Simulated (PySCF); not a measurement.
HOMO–LUMO gap of the Kohn–Sham levels of molecules with a metal or metalloid centre, at PBE and at PBE0.

Values in eV, from PySCF. Where two bases are given, the first is that of PBE. PBE0 is a level with its own limits.

| system | basis | PBE | PBE0 | PBE − PBE0 |
|---|---|---|---|---|
| Si(F)2 singlet | def2-TZVP | 4.13 | 6.18 | -2.05 |
| In(H)(Et)2 singlet | def2-TZVP | 3.44 | 5.23 | -1.79 |
| Se(NH2)2 singlet | def2-TZVP | 4.58 | 6.66 | -2.09 |
| Al(Vi)(OH)(OEt) singlet | def2-TZVP | 4.87 | 7.27 | -2.39 |
| W(O)2(Cl)2 singlet | def2-TZVP | 4.16 | 6.44 | -2.29 |
| In(F)(Et)2 singlet | def2-TZVP | 3.91 | 5.67 | -1.76 |
| C[SiH](C)C#C[SiH2]Cl singlet | def2-TZVP | 5.15 | 7.22 | -2.07 |
| CO[Si](OC)(OC)OB(O)O singlet | def2-SVP | 6.56 | 9.17 | -2.62 |
| B(F)(Cl)2(OH2) singlet | def2-TZVP | 5.66 | 8.01 | -2.35 |
| C[SiH2]O[SiH3] singlet | def2-TZVP | 6.28 | 8.56 | -2.28 |
| Si(F)(SH)3 singlet | def2-TZVP | 5.68 | 7.90 | -2.22 |
| Os(Cp)2 singlet | def2-SVP | 3.98 | 6.23 | -2.25 |
| Ga(Et)(OMe)(OEt) singlet | def2-SVP | 4.95 | 7.36 | -2.41 |
| Be(OH)2 singlet | def2-TZVP | 6.00 | 8.36 | -2.36 |
| Al(Cl)(OH)(OSiH3) singlet | def2-TZVP | 5.59 | 7.92 | -2.33 |
| In(GeH3)3 singlet | def2-TZVP | 2.96 | 4.57 | -1.61 |
| Al(H)(Me)(nBu) singlet | def2-SVP | 4.30 | 6.33 | -2.03 |
| Si(H)2(Vi)(NMe2) singlet | def2-SVP | 3.66 | 5.98 | -2.32 |
| Mg(SH)(GeH3) singlet | def2-TZVP | 3.97 | 5.83 | -1.85 |
| Sn(H)(F)2(Et) singlet | def2-TZVP | 5.63 | 7.91 | -2.28 |
| Cd(F)(Me) singlet | def2-TZVP | 5.72 | 7.66 | -1.94 |
| Al(OAc)(OH)(OMe) singlet | def2-TZVP | 5.02 | 7.72 | -2.70 |
| Si(Me)(OH)2(OMe) singlet | def2-TZVP | 6.44 | 8.92 | -2.48 |
| Mg(Me)2 singlet | def2-TZVP | 4.15 | 5.95 | -1.79 |

### Question
What do these rows say about the size and sign of the difference from PBE0?

### Answer
The mean difference from PBE0 is -2.18 eV (median -2.26) and the mean absolute one 2.18 eV (median 2.26); PBE lies above in 0 and below in 24 of 24 cases. It is closest for In(GeH3)3 singlet (-1.61), In(F)(Et)2 singlet (-1.76), In(H)(Et)2 singlet (-1.79) and furthest off for Al(OAc)(OH)(OMe) singlet (-2.70), CO[Si](OC)(OC)OB(O)O singlet (-2.62), Si(Me)(OH)2(OMe) singlet (-2.48).
